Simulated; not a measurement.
Results at the PBE0-D4/def2-TZVP geometry: size of the dipole moment (PBE/def2-TZVPP) 0.52 D; HOMO energy (ωB97M-V/def2-TZVPP) -9.42 eV; size of the dipole moment (B3LYP/def2-TZVPP) 0.42 D.

Each molecule was computed in one conformer, which needn't be the lowest.

Q: Which molecule gave them?
A. `C[O][Mg][CH3]`
B. `C[O][Mg][SH]`
C. `C[CH](C)[Mg][CH](C)C`
D. `C[S][MgH]`

A: A. The others give `C[O][Mg][SH]`: 1.10, -9.33, 1.19; `C[CH](C)[Mg][CH](C)C`: 0.51, -7.71, 0.55; `C[S][MgH]`: 1.23, -8.63, 1.25.

B3LYP here is the variant with VWN-RPA as its local correlation; programs differ in this.

Wall-clock times of runs on species here: PBE0-D4/def2-TZVP vibrational analysis (3 runs), 47 s to 2.4 min each. They ran on 2 threads of AMD EPYC 7R13 (where recorded). Some shared hosts; development build.
